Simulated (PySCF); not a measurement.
A PySCF script (with the pyscf-properties extension) for the NMR shieldings of SMILES CB(C)[SiH2][CH2][GeH3], C3H13BGeSi, on a GFN2-xTB geometry:

```python
import basis_set_exchange as bse
import numpy as np
from pyscf import gto, dft
from pyscf.prop import nmr

atoms = """
C    -1.708897    1.481325    0.440061
B    -1.240444    0.080579   -0.105754
C    -1.748625   -1.233085    0.597609
Si    0.076121   -0.034318   -1.562500
C     1.788498    0.470394   -0.856379
Ge    2.240028   -0.503775    0.777911
H    -2.621412    1.456675    1.033793
H    -1.824955    2.241966   -0.330533
H    -0.919907    1.847315    1.103175
H    -2.265301   -1.076436    1.543449
H    -0.937829   -1.943590    0.767624
H    -2.446816   -1.745550   -0.067407
H    -0.127412    0.855226   -2.727496
H     0.274879   -1.373375   -2.159160
H     1.790381    1.538328   -0.638659
H     2.563332    0.300339   -1.602313
H     3.599055   -0.147583    1.312298
H     1.265465   -0.216771    1.881912
H     2.234038   -1.988414    0.584908
"""
names = dict.fromkeys(["C", "B", "Si", "Ge", "H"], "pcSseg-1")
basis = {el: gto.basis.parse(bse.get_basis(n, elements=[el], fmt="nwchem")) for el, n in names.items()}
mol = gto.M(atom=atoms, basis=basis, charge=0, verbose=0)
mf = dft.RKS(mol, xc="PBE0")
mf.grids.level = 2
mf.grids.alignment = dft.numint.BLKSIZE   # the property module wants whole blocks of grid points
mf.conv_tol = 1e-9
mf.kernel()

calc = nmr.RKS(mf)   # GIAO
C = mf.mo_coeff
Co = C[:, mf.mo_occ > 0]
resp = mf.gen_response(singlet=True, hermi=2)
def vind(x):   # induced exchange potential for any number of trial vectors
    d = np.einsum("pi,xij,qj->xpq", C, 2 * x.reshape(-1, C.shape[1], Co.shape[1]), Co, optimize=True)
    return np.einsum("xpq,pi,qj->xij", resp(d - d.transpose(0, 2, 1)), C, Co, optimize=True).ravel()
mo1, _ = nmr.rhf.solve_mo1(calc, with_cphf=vind)
sigma = calc.kernel(mo1)
for i, s in enumerate(sigma):   # ppm
    w = np.linalg.eigvalsh((s + s.T) / 2)
    print("%2d %-2s iso %8.1f  s11 %8.1f  s22 %8.1f  s33 %8.1f" % (i, mol.atom_pure_symbol(i), w.mean(), *w))
```

**Question.** What does it print?

**Answer.** 
```
 0 C  iso    163.5  s11    136.9  s22    170.2  s33    183.5
 1 B  iso     -8.4  s11    -87.6  s22    -71.4  s33    133.9
 2 C  iso    160.0  s11    130.1  s22    172.4  s33    177.4
 3 Si iso    424.2  s11    395.3  s22    436.1  s33    441.3
 4 C  iso    203.0  s11    193.0  s22    198.9  s33    217.0
 5 Ge iso   1560.1  s11   1486.5  s22   1504.1  s33   1689.6
 6 H  iso     30.0  s11     26.3  s22     29.1  s33     34.8
 7 H  iso     29.9  s11     25.5  s22     29.7  s33     34.4
 8 H  iso     30.7  s11     27.4  s22     29.8  s33     34.8
 9 H  iso     30.0  s11     27.2  s22     28.8  s33     34.1
10 H  iso     29.9  s11     26.5  s22     29.3  s33     33.7
11 H  iso     30.5  s11     26.1  s22     29.3  s33     36.1
12 H  iso     27.4  s11     24.5  s22     24.7  s33     33.0
13 H  iso     27.7  s11     25.2  s22     25.5  s33     32.5
14 H  iso     31.9  s11     26.7  s22     28.7  s33     40.4
15 H  iso     31.6  s11     25.6  s22     28.3  s33     40.8
16 H  iso     28.0  s11     21.0  s22     22.2  s33     40.8
17 H  iso     28.7  s11     21.8  s22     25.4  s33     39.0
18 H  iso     28.2  s11     21.8  s22     23.6  s33     39.3
```

These numbers come from an equivalent density-fitted implementation of the same equations, which agrees with the script to about 0.01 ppm for H and up to a few tenths of a ppm for heavy atoms, so last digits may differ.

Relativistic effects, spin–orbit coupling among them, are left out; they matter for Ge and for the light atoms bonded to it.

Size and cost of the density-fitted run: 198 basis functions, 65 s wall time on 1 thread of an Arm Neoverse N1, shared host; peak memory 0.84 GiB.
